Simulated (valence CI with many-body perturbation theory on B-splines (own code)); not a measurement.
# Level structure of No⁵²⁺

Level of theory: configuration interaction combined with many-body perturbation theory (CI+MBPT): four valence electrons over a frozen Dirac-Fock core [Kr] 4d10, radial functions for each j: 7 s, 7 p, 7 d, 7 f, 4 g, 2 h, with the one-electron correlation potential Σ1 (screened to all orders), the two-electron term Σ2, the three-electron term Σ3, Breit, model QED; selected single and double excitations, second order for the rest, scaled by the run's own slope (own B-spline code, finite nucleus).

The last digits are not significant, and no measured levels were compared; by estimate large intervals hold to a few tenths of a per cent, small ones and those within an open d or f shell to about a per cent. The list stops below the first excitations out of the core.

Levels 46 to 90 of 107, with energies above the lowest level, (4f5/2^4) J=4. "Leading %" is the weight of the configuration and term that name the level; weights of strongly mixed levels are sums over their largest components and can fall short. In the jj column 3d3/2^4 stands for four electrons in 3d with j = 3/2. Lifetimes count E1, E2, E3, M1 and M2 decay at the calculated energies, and are blank where another channel may lead or the interval is too uncertain; long ones can be off by a factor of two.

```tsv
No.	Configuration	Term	J	E (eV)	Leading %	Lifetime	Leading jj	Second component
46	4f4	3H	5	65.556	36		4f5/2^2 4f7/2^2 (87 %)	17 % 4f4 3G
47	4f4	5D	2	65.795	47	4.28 μs	4f5/2^2 4f7/2^2 (92 %)	20 % 4f4 3F
48	4f4	3G	4	66.116	53	9.16 μs	4f5/2^2 4f7/2^2 (96 %)	22 % 4f4 3H
49	4f4	3G	3	66.369	49	11.0 μs	4f5/2^2 4f7/2^2 (91 %)	32 % 4f4 3F
50	4f4	5D	3	66.614	40	7.50 μs	4f5/2^2 4f7/2^2 (92 %)	28 % 4f4 3F
51	4f4	1L	8	67.388	52	31.1 μs	4f5/2^2 4f7/2^2 (99 %)	44 % 4f4 3K
52	4f4	5D	0	68.240	57	2.47 μs	4f5/2^2 4f7/2^2 (95 %)	26 % 4f4 1S
53	4f4	3K	7	68.750	57		4f5/2^2 4f7/2^2 (98 %)	40 % 4f4 3I
54	4f4	3H	5	71.658	44		4f5/2^2 4f7/2^2 (89 %)	22 % 4f4 3G
55	4f4	3G	3	71.970	31	5.39 μs	4f5/2^2 4f7/2^2 (91 %)	29 % 4f4 3F
56	4f4	1I	6	72.183	45	31.8 μs	4f5/2^2 4f7/2^2 (94 %)	31 % 4f4 3I
57	4f4	3G	4	73.028	32	9.92 μs	4f5/2^2 4f7/2^2 (92 %)	26 % 4f4 3F
58	4f4	3P	2	73.748	36	17.3 μs	4f5/2^2 4f7/2^2 (89 %)	25 % 4f4 3F
59	4f4	3K	7	74.531	48	2.14 μs	4f5/2 4f7/2^3 (95 %)	38 % 4f4 5I
60	4f4	3P	1	75.043	49		4f5/2^2 4f7/2^2 (90 %)	36 % 4f4 3D
61	4f4	5I	8	76.489	46	3.03 μs	4f5/2 4f7/2^3 (93 %)	24 % 4f4 1L
62	4f4	3H	4	78.075	29	3.93 μs	4f5/2^2 4f7/2^2 (65 %)	28 % 4f4 3G
63	4f4	3F	2	79.627	44	3.11 μs	4f5/2^2 4f7/2^2 (56 %)	28 % 4f4 3P
64	4f4	3H	6	80.678	56	5.10 μs	4f5/2 4f7/2^3 (56 %)	18 % 4f4 3I
65	4f4	3L	9	81.430	73		4f5/2 4f7/2^3 (100 %)	27 % 4f4 3M
66	4f4	3I	5	81.884	25	2.26 μs	4f5/2 4f7/2^3 (94 %)	22 % 4f4 5F
67	4f4	3H	4	82.013	29	2.64 μs	4f5/2 4f7/2^3 (74 %)	28 % 4f4 3G
68	4f4	3D	1	82.067	56	2.45 μs	4f5/2 4f7/2^3 (98 %)	27 % 4f4 3P
69	4f4	3F	3	82.408	40	2.87 μs	4f5/2 4f7/2^3 (98 %)	36 % 4f4 3D
70	4f4	3F	2	83.766	40	3.14 μs	4f5/2 4f7/2^3 (64 %)	36 % 4f4 3P
71	4f4	3H	6	84.647	70		4f5/2^2 4f7/2^2 (49 %)	20 % 4f4 1I
72	4f4	3I	7	85.371	50		4f5/2 4f7/2^3 (98 %)	37 % 4f4 1K
73	4f4	3F	4	85.496	29		4f5/2^2 4f7/2^2 (64 %)	28 % 4f4 1G
74	4f4	3M	10	86.092	55		4f5/2 4f7/2^3 (97 %)	45 % 4f4 1N
75	4f4	1G	4	87.193	47	3.49 μs	4f5/2 4f7/2^3 (91 %)	25 % 4f4 3F
76	4f4	3H	5	88.352	34	2.48 μs	4f5/2 4f7/2^3 (90 %)	25 % 4f4 3G
77	4f4	3G	3	88.493	44	2.04 μs	4f5/2 4f7/2^3 (92 %)	36 % 4f4 3F
78	4f4	3H	6	88.901	29	3.64 μs	4f5/2 4f7/2^3 (95 %)	26 % 4f4 1I
79	4f4	1D	2	89.261	53		4f5/2 4f7/2^3 (87 %)	25 % 4f4 3D
80	4f4	3G	5	89.537	52	3.70 μs	4f5/2 4f7/2^3 (91 %)	30 % 4f4 3H
81	4f4	1I	6	90.015	39		4f5/2 4f7/2^3 (84 %)	28 % 4f4 3H
82	4f4	1G	4	91.076	33	3.36 μs	4f5/2 4f7/2^3 (82 %)	27 % 4f4 3H
83	4f4	3F	3	91.592	40	2.64 μs	4f5/2 4f7/2^3 (95 %)	25 % 4f4 5D
84	4f4	3K	8	92.687	50		4f5/2 4f7/2^3 (98 %)	45 % 4f4 1L
85	4f4	3I	7	94.610	57		4f5/2 4f7/2^3 (98 %)	29 % 4f4 3K
86	4f4	3P	2	95.393	35		4f5/2^2 4f7/2^2 (64 %)	33 % 4f4 1D
87	4f4	3H	4	97.057	54	3.19 μs	4f5/2 4f7/2^3 (74 %)	32 % 4f4 3F
88	4f4	3D	1	98.505	50	1.97 μs	4f5/2 4f7/2^3 (93 %)	31 % 4f4 3P
89	4f4	3F	2	98.633	52	2.60 μs	4f5/2 4f7/2^3 (87 %)	33 % 4f4 3P
90	4f4	1F	3	98.770	53		4f5/2 4f7/2^3 (95 %)	24 % 4f4 3D
```

Where two levels of one J and parity lie close, their mixing, g and order are uncertain.

The run behind this took 2.2 min of wall time on one thread of Intel Xeon at 2.3 GHz. The host was shared, so the time is rough.
